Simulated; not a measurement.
All-electron atom: Es I in [Hg] 5f11 6p5.75 7s2 6f0.25 (fractional occupations, a model configuration). Calculated with a radial shooting solver on a logarithmic mesh with Libxc functionals: Dirac Kohn-Sham, exchange-only PBE, spin-unpolarised, spherical densities, finite nucleus; open shells are shared between the two j in proportion to 2j + 1; Fermi nuclear charge, rms radius 5.85 fm (estimated from 0.836 A^(1/3) + 0.57 fm).

Radial electron density D(r) = 4 pi r^2 rho(r):

r (bohr)  D(r) (e/bohr)
0.001648          61.00
0.001997          74.36
0.002439          89.94
0.002955          106.0
0.003609          122.9
0.004373          138.0
0.005342          150.9
0.006472          158.7
0.007842          160.8
0.009579          156.9
0.01161           149.1
0.01418           141.4
0.01718           139.7
0.02098           148.5
0.02542           166.3
0.03105           186.4
0.03762           195.1
0.04595           186.0
0.05568           167.5
0.068             159.0
0.0824            172.5
0.09984           191.0
0.1219            183.9
0.1478            149.7
0.1805            124.8
0.2187            133.6
0.2671            143.2
0.3236            118.0
0.3953            74.92
0.4789            53.08
0.585             49.73
0.7088            44.72
0.8588            33.83
1.049             23.38
1.271             16.31
1.552             10.43
1.881             5.935
2.297             2.960
2.784             1.570
3.4              0.9320
4.12             0.5792
5.032            0.3032
6.097            0.1283
7.447           0.03801
9.023          0.007961
10.93          0.001086
13.35         0.0002319
16.18         0.0005281
19.76          0.001700
23.95          0.005078
29.25           0.01150
35.44          0.009072
43.28          0.005742
52.45          0.002788
64.06         0.0007552

D(r) has 5 maxima, at r = 0.00760, 0.0376, 0.106, 0.259, 27.9 bohr, and minima at 0.0162, 0.0664, 0.186 bohr, inside which lie 2.12, 10.80, 30.26 electrons.

Run time: the calculation behind this took 0.3 s (wall time) on one thread (processor not recorded).
